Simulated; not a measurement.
The radon ion Rn83+, 3 electrons, occupied as [He] 2s1. Calculated with a radial shooting solver on a logarithmic mesh with Libxc functionals: Dirac Kohn-Sham, exchange-only PBE, spin-unpolarised, spherical densities, finite nucleus; Fermi nuclear charge, rms radius 5.6915 fm.

Unscreened Slater integrals over Kohn-Sham orbitals (hartree). Large and small components are both included.

| integral | value |
|---|---|
| F0(2s1/2,2s1/2) | 15.158 |
| F0(2s1/2,1s1/2) | 22.126 |
| G0(2s1/2,1s1/2) | 2.8947 |
| F0(1s1/2,1s1/2) | 63.841 |

Cost: the run behind this took 0.01 s on one thread (processor not recorded).
